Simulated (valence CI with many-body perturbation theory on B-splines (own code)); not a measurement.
Lr⁶⁹⁺: calculated level list

Level of theory: valence CI with perturbative core correlation (CI+MBPT): six valence electrons over a frozen Dirac-Fock core [Ar] 3d10, a basis of 9 s, 9 p, 8 d, 6 f, 3 g, 1 h functions for each j, with the one-electron correlation potential Σ1 (screened to all orders), the two-electron term Σ2, the three-electron term Σ3, Breit, model QED; selected single and double excitations, second order for the rest, scaled by the run's own slope (own B-spline code, finite nucleus).

No measured spectrum was set against this ion. As an estimate, large intervals hold to a few tenths of a per cent, small ones and those within an open d or f shell to about a per cent. Among the levels kept, up to 680 cm⁻¹ of a level comes from second order outside the variational space, and about a tenth of that is noise between levels of different J, which matters for small intervals.

Levels 1 to 40 of 40, with energies above the lowest level, (4s^2 4p1/2^2 4p3/2^2) J=2. "Leading %" is the weight of the configuration and term that name the level; weights of strongly mixed levels are sums over their largest components and can fall short, and the name can then belong to a minority configuration. In the jj column 3d3/2^4 stands for four electrons in 3d with j = 3/2.

| No. | Configuration | Term | J | E (eV) | Leading % | Second component | Leading jj |
| --- | --- | --- | --- | --- | --- | --- | --- |
| 1 | 4s2 4p4 | 3P | 2 | 0.00 | 67 | 32 % 4s2 4p4 1D | 4s^2 4p1/2^2 4p3/2^2 (100 %) |
| 2 | 4s2 4p4 | 1S | 0 | 14.28 | 65 | 34 % 4s2 4p4 3P | 4s^2 4p1/2^2 4p3/2^2 (100 %) |
| 3 | 4s2 4p3 4d | 3D° | 2 | 262.36 | 33 | 19 % 4s2 4p3 4d 3F° | 4s^2 4p1/2^2 4p3/2 4d3/2 (100 %) |
| 4 | 4s2 4p3 4d | 3P° | 0 | 267.28 | 65 | 24 % 4s2 4p3 4d 5D° | 4s^2 4p1/2^2 4p3/2 4d3/2 (100 %) |
| 5 | 4s2 4p3 4d | 3D° | 1 | 268.77 | 35 | 28 % 4s2 4p3 4d 3P° | 4s^2 4p1/2^2 4p3/2 4d3/2 (99 %) |
| 6 | 4s2 4p3 4d | 3F° | 3 | 269.10 | 27 | 22 % 4s2 4p3 4d 3G° | 4s^2 4p1/2^2 4p3/2 4d3/2 (99 %) |
| 7 | 4s2 4p3 4d | 3F° | 4 | 375.73 | 52 | 24 % 4s2 4p3 4d 5D° | 4s^2 4p1/2^2 4p3/2 4d5/2 (100 %) |
| 8 | 4s2 4p3 4d | 3D° | 2 | 383.43 | 34 | 22 % 4s2 4p3 4d 3P° | 4s^2 4p1/2^2 4p3/2 4d5/2 (99 %) |
| 9 | 4s2 4p3 4d | 3D° | 3 | 399.09 | 46 | 16 % 4s2 4p3 4d 1F° | 4s^2 4p1/2^2 4p3/2 4d5/2 (99 %) |
| 10 | 4s2 4p3 4d | 3D° | 1 | 405.62 | 32 | 29 % 4s2 4p3 4d 3P° | 4s^2 4p1/2^2 4p3/2 4d5/2 (99 %) |
| 11 | 4s2 4p2 4d2 | 3F | 2 | 529.99 | 41 | 21 % 4s2 4p2 4d2 5G | 4s^2 4p1/2^2 4d3/2^2 (99 %) |
| 12 | 4s2 4p2 4d2 | 3P | 0 | 545.23 | 59 | 25 % 4s2 4p2 4d2 5D | 4s^2 4p1/2^2 4d3/2^2 (99 %) |
| 13 | 4s2 4p4 | 3P | 1 | 573.11 | 99 |  | 4s^2 4p1/2 4p3/2^3 (99 %) |
| 14 | 4s2 4p4 | 1D | 2 | 579.39 | 67 | 32 % 4s2 4p4 3P | 4s^2 4p1/2 4p3/2^3 (99 %) |
| 15 | 4s2 4p2 4d2 | 3F | 3 | 648.34 | 31 | 18 % 4s2 4p2 4d2 5G | 4s^2 4p1/2^2 4d3/2 4d5/2 (92 %) |
| 16 | 4s2 4p2 4d2 | 1G | 4 | 651.57 | 20 | 17 % 4s2 4p2 4d2 3H | 4s^2 4p1/2^2 4d3/2 4d5/2 (78 %) |
| 17 | 4s2 4p2 4d2 | 3F | 2 | 655.11 | 20 | 15 % 4s2 4p2 4d2 3P | 4s^2 4p1/2^2 4d3/2 4d5/2 (93 %) |
| 18 | 4s2 4p2 4d2 | 3P | 1 | 659.67 | 38 | 31 % 4s2 4p2 4d2 5D | 4s^2 4p1/2^2 4d3/2 4d5/2 (99 %) |
| 19 | 4s2 4p3 4f | 3F | 3 | 675.65 | 30 | 18 % 4s2 4p3 4f 3G | 4s^2 4p1/2^2 4p3/2 4f5/2 (91 %) |
| 20 | 4s2 4p3 4f | 3F | 2 | 681.14 | 37 | 20 % 4s2 4p3 4f 3D | 4s^2 4p1/2^2 4p3/2 4f5/2 (94 %) |
| 21 | 4s2 4p3 4f | 3D | 1 | 683.61 | 59 | 24 % 4s2 4p3 4f 5F | 4s^2 4p1/2^2 4p3/2 4f5/2 (99 %) |
| 22 | 4s2 4p3 4f | 3G | 4 | 689.50 | 24 | 15 % 4s2 4p3 4f 3H | 4s^2 4p1/2^2 4p3/2 4f5/2 (73 %) |
| 23 | 4s2 4p3 4f | 3G | 5 | 714.80 | 52 | 24 % 4s2 4p3 4f 5F | 4s^2 4p1/2^2 4p3/2 4f7/2 (100 %) |
| 24 | 4s2 4p3 4f | 3F | 3 | 715.15 | 33 | 21 % 4s2 4p3 4f 3D | 4s^2 4p1/2^2 4p3/2 4f7/2 (99 %) |
| 25 | 4s2 4p3 4f | 3F | 4 | 716.73 | 43 | 18 % 4s2 4p3 4f 1G | 4s^2 4p1/2^2 4p3/2 4f7/2 (86 %) |
| 26 | 4s2 4p3 4f | 1D | 2 | 727.38 | 27 | 20 % 4s2 4p3 4f 3F | 4s^2 4p1/2^2 4p3/2 4f7/2 (96 %) |
| 27 | 4s 4p5 | 3P° | 2 | 764.02 | 94 |  | 4s 4p1/2^2 4p3/2^3 (94 %) |
| 28 | 4s2 4p2 4d2 | 3F | 4 | 780.11 | 31 | 12 % 4s2 4p2 4d2 5D | 4s^2 4p1/2^2 4d5/2^2 (93 %) |
| 29 | 4s2 4p2 4d2 | 3P | 2 | 783.39 | 21 | 16 % 4s2 4p2 4d2 3F | 4s^2 4p1/2^2 4d5/2^2 (96 %) |
| 30 | 4s 4p5 | 1P° | 1 | 783.84 | 55 | 31 % 4s 4p5 3P° | 4s 4p1/2^2 4p3/2^3 (86 %) |
| 31 | 4s2 4p2 4d2 | 3P | 0 | 796.69 | 62 | 21 % 4s2 4p2 4d2 1S | 4s^2 4p1/2^2 4d5/2^2 (98 %) |
| 32 | 4s2 4p3 4d | 3F° | 2 | 828.03 | 44 | 29 % 4s2 4p3 4d 5D° | 4s^2 4p1/2 4p3/2^2 4d3/2 (99 %) |
| 33 | 4s2 4p3 4d | 5D° | 1 | 828.42 | 43 | 42 % 4s2 4p3 4d 3D° | 4s^2 4p1/2 4p3/2^2 4d3/2 (97 %) |
| 34 | 4s2 4p3 4d | 5D° | 0 | 829.61 | 55 | 22 % 4s2 4p3 4d 3P° | 4s^2 4p1/2 4p3/2^2 4d3/2 (99 %) |
| 35 | 4s2 4p3 4d | 3G° | 3 | 834.27 | 36 | 27 % 4s2 4p3 4d 3F° | 4s^2 4p1/2 4p3/2^2 4d3/2 (98 %) |
| 36 | 4s2 4p3 4d | 3G° | 4 | 839.47 | 50 | 38 % 4s2 4p3 4d 1G° | 4s^2 4p1/2 4p3/2^2 4d3/2 (99 %) |
| 37 | 4s2 4p3 4d | 3F° | 2 | 849.31 | 68 | 19 % 4s2 4p3 4d 1D° | 4s^2 4p1/2 4p3/2^2 4d3/2 (98 %) |
| 38 | 4s2 4p3 4d | 3D° | 3 | 862.22 | 35 | 26 % 4s2 4p3 4d 1F° | 4s^2 4p1/2 4p3/2^2 4d3/2 (98 %) |
| 39 | 4s2 4p3 4d | 3D° | 2 | 865.18 | 33 | 28 % 4s2 4p3 4d 3P° | 4s^2 4p1/2 4p3/2^2 4d3/2 (95 %) |
| 40 | 4s2 4p3 4d | 3P° | 1 | 868.18 | 39 | 35 % 4s2 4p3 4d 3S° | 4s^2 4p1/2 4p3/2^2 4d3/2 (92 %) |

The ionisation energy to 4s2 4p3 2P°_3/2 of the next ion comes out as 5166.8 eV (NIST: 5160 ± 50 eV (theoretical)). All 40 levels together are meant to be complete up to 873.06 eV.

The run behind this needed 12 min of wall time on one thread of Intel Xeon at 2.3 GHz. The host was shared with other jobs, which can slow a run.
